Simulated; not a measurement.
**Nudged elastic band run: Al9N**

Input:

```yaml
crystal:
  lattice:
    - [5.727565, 0.0, 0.0]
    - [4.295674, 7.440325, 0.0]
    - [0.0, 0.0, 16.676537]
  atoms:
    - { symbol: Al, position: [0.1666667, 0.1111111, 0.0599645] }
    - { symbol: Al, position: [0.6666667, 0.1111111, 0.0599645] }
    - { symbol: Al, position: [0.1666667, 0.4444444, 0.0599645] }
    - { symbol: Al, position: [0.6666667, 0.4444444, 0.0599645] }
    - { symbol: Al, position: [0.1666667, 0.7777778, 0.0599645] }
    - { symbol: Al, position: [0.6666667, 0.7777778, 0.0599645] }
    - { symbol: Al, position: [-0.16663156, 0.22122149, 0.19817531] }
    - { symbol: Al, position: [0.33332213, 0.22126258, 0.19808981] }
    - { symbol: Al, position: [-0.16694907, 0.55475581, 0.19813725] }
    - { symbol: Al, position: [0.33304096, 0.55472366, 0.1982884] }
    - { symbol: Al, position: [-0.1665735, 0.88788478, 0.19802414] }
    - { symbol: Al, position: [0.33323662, 0.88802743, 0.19795447] }
    - { symbol: Al, position: [-0.0003751, -0.00188938, 0.3361017] }
    - { symbol: Al, position: [0.49981215, -0.0012562, 0.33578711] }
    - { symbol: Al, position: [-9.851e-05, 0.3314023, 0.33639761] }
    - { symbol: Al, position: [0.49967812, 0.33158781, 0.33641701] }
    - { symbol: Al, position: [-0.00129931, 0.6653659, 0.33652328] }
    - { symbol: Al, position: [0.49941939, 0.66497052, 0.33597927] }
    - { symbol: "N", position: [0.42801567, 0.8458641, 0.56659973] }
    - { symbol: "N", position: [0.47941515, 0.94383279, 0.54161134] }
basis:
  ecutwfc: 420.0
kpoints:
  mp_grid: { grid: [5, 4, 1] }
hamiltonian:
  xc: pbe
  dispersion: d3bj
  pseudopotentials: { kind: paw, paw: { folder: soft_1 } }
scf:
  occupations: { method: gaussian, width: 0.1 }
  lower_state_search: "off"
neb:
  images: 7
  f_tol: 0.05
  initial_path: idpp
  max_iterations: 44
  optimiser: fire
  constraints: [{ sites: [0, 1, 2, 3, 4, 5] }]
  final_atoms:
    - { symbol: Al, position: [0.16666666, 0.11111111, 0.05996449] }
    - { symbol: Al, position: [0.66666665, 0.11111111, 0.05996449] }
    - { symbol: Al, position: [0.16666664, 0.44444445, 0.05996449] }
    - { symbol: Al, position: [0.66666663, 0.44444445, 0.05996449] }
    - { symbol: Al, position: [0.16666662, 0.77777779, 0.05996449] }
    - { symbol: Al, position: [0.66666661, 0.77777779, 0.05996449] }
    - { symbol: Al, position: [-0.1681528, 0.21773965, 0.20105889] }
    - { symbol: Al, position: [0.33695308, 0.21718345, 0.20043821] }
    - { symbol: Al, position: [-0.17020841, 0.56042339, 0.19640977] }
    - { symbol: Al, position: [0.33632326, 0.5556208, 0.19710646] }
    - { symbol: Al, position: [-0.17045805, 0.89124252, 0.20392313] }
    - { symbol: Al, position: [0.32798448, 0.89297341, 0.19990865] }
    - { symbol: Al, position: [-0.01377618, -0.03047435, 0.35909969] }
    - { symbol: Al, position: [0.44338476, 0.03635227, 0.35837462] }
    - { symbol: Al, position: [-0.01595131, 0.34907855, 0.33084835] }
    - { symbol: Al, position: [0.5135795, 0.33613195, 0.34445341] }
    - { symbol: Al, position: [0.02495775, 0.64350992, 0.33045895] }
    - { symbol: Al, position: [0.50950262, 0.65590322, 0.34056001] }
    - { symbol: "N", position: [0.33872005, 0.87718421, 0.38844119] }
    - { symbol: "N", position: [0.65375907, 1.12211811, 0.39886492] }
  order_check: true
```

Launched with:

```bash
$ dft run input.yaml --threads 2 --pin off --max-ram 5120MiB --backend cpu --events-out ev --progress --plain --runs-dir out
```

Output, in part (warnings, iteration lines):

```
NEB end point (image 0): max|allowed force component| = 1.350e-2 eV/Å (the criterion of neb.relax_end_points is 1.000e-2)
NEB end point (image 8): max|allowed force component| = 1.916e-2 eV/Å (the criterion of neb.relax_end_points is 1.000e-2)
NEB iter   1: max|band force component| = 1.022e1 eV/Å  barrier→ = 9.2178 eV  barrier← = 11.5469 eV  Δτ_max = 0.2000 Å  (91 SCF iters)
NEB iter   2: max|band force component| = 8.867e0 eV/Å  barrier→ = 8.7629 eV  barrier← = 11.0919 eV  Δτ_max = 0.1997 Å  (51 SCF iters)
NEB iter   3: max|band force component| = 5.479e0 eV/Å  barrier→ = 8.1854 eV  barrier← = 10.5144 eV  Δτ_max = 0.0322 Å  (50 SCF iters)
NEB iter   4: max|band force component| = 5.561e0 eV/Å  barrier→ = 8.0260 eV  barrier← = 10.3551 eV  Δτ_max = 0.0657 Å  (44 SCF iters)
NEB iter   5: max|band force component| = 5.593e0 eV/Å  barrier→ = 7.6960 eV  barrier← = 10.0250 eV  Δτ_max = 0.0341 Å  (47 SCF iters)
NEB iter   6: max|band force component| = 5.506e0 eV/Å  barrier→ = 7.5228 eV  barrier← = 9.8518 eV  Δτ_max = 0.0340 Å  (43 SCF iters)
NEB iter   7: max|band force component| = 5.490e0 eV/Å  barrier→ = 7.3452 eV  barrier← = 9.6742 eV  Δτ_max = 0.0675 Å  (39 SCF iters)
NEB iter   8: max|band force component| = 5.309e0 eV/Å  barrier→ = 6.9816 eV  barrier← = 9.3106 eV  Δτ_max = 0.0982 Å  (44 SCF iters)
[... lines left out ...]
NEB iter  44: max|band force component| = 6.146e-1 eV/Å  barrier→ = 3.0003 eV  barrier← = 5.3294 eV  Δτ_max = 0.0297 Å  (39 SCF iters)
Error: NEB band did not converge after 44 iterations: max|band force component| = 6.15e-1 eV/Å (threshold 5.0e-2); raise `neb.max_iterations` in a new run, which can start from the last band evaluated (`neb.initial_path`, with `crystal.atoms` and `neb.final_atoms` set to its first and last images), …
```

It did not converge within its limit. The band didn't meet its force threshold, so its energies are provisional: the largest band force was still 0.61 eV/Å, and over the last iterations the top moved between 3.00 and 3.08 eV. Limits of this set-up: coarse k mesh, thin slab, slab without dipole correction, a typed lattice constant that wasn't relaxed here.

Final band (atoms are numbered from 1 in the order of the input):

```json
{"image": "0", "path coordinate (Å)": "0.00", "energy (eV)": "0.00", "N19–N20 (Å)": "1.10", "Al13–N19 (Å)": "4.39", "Al13–N20 (Å)": "4.27"}
{"image": "1", "path coordinate (Å)": "0.68", "energy (eV)": "0.03", "N19–N20 (Å)": "1.10", "Al13–N19 (Å)": "3.93", "Al13–N20 (Å)": "4.12"}
{"image": "2", "path coordinate (Å)": "1.37", "energy (eV)": "0.17", "N19–N20 (Å)": "1.11", "Al13–N19 (Å)": "3.56", "Al13–N20 (Å)": "3.96"}
{"image": "3", "path coordinate (Å)": "2.07", "energy (eV)": "0.64", "N19–N20 (Å)": "1.12", "Al13–N19 (Å)": "3.17", "Al13–N20 (Å)": "3.53"}
{"image": "4", "path coordinate (Å)": "2.79", "energy (eV)": "1.62", "N19–N20 (Å)": "1.18", "Al13–N19 (Å)": "2.68", "Al13–N20 (Å)": "3.13"}
{"image": "5", "path coordinate (Å)": "3.53", "energy (eV)": "3.00", "N19–N20 (Å)": "1.80", "Al13–N19 (Å)": "2.04", "Al13–N20 (Å)": "2.79"}
{"image": "6", "path coordinate (Å)": "4.27", "energy (eV)": "0.35", "N19–N20 (Å)": "2.60", "Al13–N19 (Å)": "1.90", "Al13–N20 (Å)": "2.12"}
{"image": "7", "path coordinate (Å)": "4.98", "energy (eV)": "-2.08", "N19–N20 (Å)": "3.25", "Al13–N19 (Å)": "1.82", "Al13–N20 (Å)": "1.82"}
{"image": "8", "path coordinate (Å)": "5.65", "energy (eV)": "-2.33", "N19–N20 (Å)": "3.39", "Al13–N19 (Å)": "1.83", "Al13–N20 (Å)": "1.81"}
```

The run took 41 min on 2 threads of Intel(R) Xeon(R) 6975P-C (Granite Rapids), on a shared host, peak memory 2.6 GiB.
